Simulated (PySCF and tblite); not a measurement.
Values are calculated unless marked as measured or tabulated.
## Conformers and averaged properties: C₆H₆O₂, numbered as in [CH3:1][C:2](=[O:3])[c:4]1[cH:5][cH:6][o:7][cH:8]1

Geometries GFN2-xTB; weights from CAM-B3LYP-D3(BJ)/pcSseg-1 (IEF-PCM, chloroform) energies and GFN2-xTB thermal corrections, with symmetry numbers and mirror pairs. Conformers within 3 kcal/mol (GFN2-xTB free energy) were kept, 10 at most. GIAO shieldings: CAM-B3LYP/pcSseg-1 (IEF-PCM, chloroform). Couplings: B3LYP/6-31G* with pcJ-1 on H (gas phase; spin-dipole term only for pairs with B, N, F, Si or P). Couplings are for ¹H. H–H couplings come out 0.1 to 0.9 Hz lower than with pcJ-1 on all atoms. Shifts are against TMS (¹H), TMS (¹³C) at the same level. Run with PySCF (density fitting) and tblite.

Torsions listed: O3–C2–C4–C5.

| conformer | shape | symmetry | E(GFN2) kcal/mol | E(DFT) kcal/mol | G(298.15 K) kcal/mol | weight % | dipole D |
| --- | --- | --- | --- | --- | --- | --- | --- |
| 1 | 0° | Cs | 0.73 | 0.00 | 0.00 | 67.5 | 3.44 |
| 2 | 180° | Cs | 0.00 | 0.35 | 0.43 | 32.5 | 3.93 |

Weights (%) against temperature:

| T (K) | 1 | 2 | S(mix) cal/mol/K |
| --- | --- | --- | --- |
| 150 | 79.9 | 20.1 | 1.00 |
| 200 | 74.2 | 25.8 | 1.14 |
| 250 | 70.2 | 29.8 | 1.21 |
| 298.15 | 67.5 | 32.5 | 1.25 |
| 400 | 63.7 | 36.3 | 1.30 |

Averaged shifts at 298.15 K. ¹H: 8.29 (H8, 1H), 7.67 (H6, 1H), 7.23 (H5, 1H), 2.62 (H1, 3H) ppm. ¹³C: 204.9 (C2), 159.6 (C8), 153.6 (C6), 137.9 (C4), 120.9 (C5), 31.9 (C1) ppm.

Averaged couplings (Hz): ²J(H1,H1) -15.4, ³J(H5,H6) 2.1.

Coordinates of conformer 1 (Å):

```xyz
14

C    -2.172   -0.498   -0.049
C    -1.154    0.507    0.436
O    -1.461    1.494    1.064
C     0.242    0.204    0.093
C     1.375    1.001    0.442
C     2.454    0.360   -0.069
O     2.080   -0.768   -0.705
C     0.753   -0.860   -0.608
H    -3.167   -0.185    0.256
H    -2.131   -0.572   -1.133
H    -1.954   -1.477    0.372
H     1.347    1.915    0.996
H     3.501    0.588   -0.053
H     0.286   -1.710   -1.066
```

Shifts are unscaled: against experiment ¹³C can be off by 15 ppm or more and ¹H by 0.8 ppm.

Search and properties took 82 s on 1 thread of Arm Neoverse V1, on a host shared with other jobs (rough), launched as `OMP_NUM_THREADS=1 python ens_run.py task.json out`.


Conformer gaps in pcSseg-1 on xTB geometries can be 2 kcal/mol off for S=O, P=O and other polar bonds.